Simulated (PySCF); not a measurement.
Atoms are numbered as in `[CH3:1][O:2]/[CH:3]=[CH:4]\[C@@H:5]([Cl:6])[SiH2:7][OH:8]`. Hydrogens are named by the atom that carries them. Ha(Si7) is pro-R; Hb(Si7) is pro-S.

- geometry from GFN2-xTB
- σ from GIAO-PBE0/pcSseg-1
- program: PySCF 2.14.0 with density-fitted response routines
- rapidly exchanging positions averaged, one conformer, no relativistic terms, in vacuum

References, each an isolated molecule treated in the same way: ¹³C (186.93 ppm) and ¹H (31.72 ppm) and ²⁹Si (349.16 ppm) against TMS; H2O for ¹⁷O (336.08 ppm); HCl for ³⁵Cl (949.78 ppm).

```csv
atoms,nucleus,count,Hirshfeld charge,δ (ppm)
O2,¹⁷O,1,-0.10,97.3
H(C5),¹H,1,0.04,4.53
H(C1),¹H,3,0.05,3.83
H(C3),¹H,1,0.05,?
Hb(Si7),¹H,1,-0.08,?
Ha(Si7),¹H,1,-0.09,5.06
Cl6,³⁵Cl,1,-0.07,110
C4,¹³C,1,-0.10,?
O8,¹⁷O,1,-0.31,?
H(O8),¹H,1,0.17,1.83
C3,¹³C,1,0.03,153.5
H(C4),¹H,1,0.04,4.90
C5,¹³C,1,-0.09,?
Si7,²⁹Si,1,0.39,-22.4
C1,¹³C,1,-0.03,60.6
```

Q: Fill in the missing shifts.

A: 
- C4: 112.7 ppm, β carbon of an enol-ether or enamine type C=C; the O or N lone pair pushes π density onto this β carbon and shields it
- C5: 48.7 ppm, allylic sp3 CH bonded to Cl and Si; deshielded by the electronegative neighbour
- H(C3): 6.14 ppm, hydrogen on an alkene carbon bearing oxygen; olefinic region
- Hb(Si7): 4.66 ppm, hydrogen on a silicon bonded to C, O
- O8: 4.8 ppm, oxygen bonded to Si, H

Exchangeable OH/NH protons stand at their gas-phase positions; hydrogen bonding in a real sample shifts them, mostly to higher δ. Carbons that carry Cl, above all several Cl atoms, come out too deshielded, partly because spin–orbit coupling is missing. Shifts are as computed. Against solution values, carbons near 30 ppm lie about +3 ppm off and those near 130 ppm about +5 ppm; carbons on Cl a further +6 ppm. Of 1211 compounds with measured shifts, 218 miss one by over three times the rms of a fit or turn the order of signals round; such compounds aren't used in these exercises. Experimental scales use liquid or dissolved standards, which lie at an offset from isolated H2O (liquid H2O: subtract about 36 ppm).

The PBE0/pcSseg-1 NMR shielding run behind this (17 atoms in its input) took 33 s (wall time) on one thread of Arm Neoverse V1, with a peak memory of 0.85 GiB. The host was shared, so the time is rough.
